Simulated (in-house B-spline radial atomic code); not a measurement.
Spin-orbit splittings of orbital energies (j = l + 1/2 less j = l - 1/2) and ratios of mean radii (lower j over upper j) along the 11-electron series, configuration [Ne] 3s1. Computed with an all-electron radial atomic-structure program (B-spline basis): Dirac-Hartree-Fock, average of the configuration, finite nuclei.

```
  ion    Z  splitting of 2p (eV)  radius ratio of 2p
Es88+   99               5720.08             0.78684
Fm89+  100               6025.11             0.78138
Md90+  101                     ?                   ?
No91+  102                     ?                   ?
Lr92+  103               7034.54             0.76428
Rf93+  104               7405.37             0.75833
```

Task: Fill in the row of Md90+.

Result: splitting of 2p (eV): 6345.37; radius ratio of 2p: 0.7758.

Task: Fill in the row of No91+.

Result: splitting of 2p (eV): 6681.61; radius ratio of 2p: 0.7701.

Task: With what power of Z does the column «splitting of 2p (eV)» change over this range?

Result: A fit of the logarithm of its size against log Z from Z = 99 to 104 has slope 5.24. An unscreened hydrogenic electron would give 4 at low Z; screening makes the apparent power larger near the neutral end, and relativity raises it again at high Z.

Run times: 6 timed runs behind this took 0.38 to 0.67 s of wall time each (median 0.43 s), on one thread (processor not recorded).
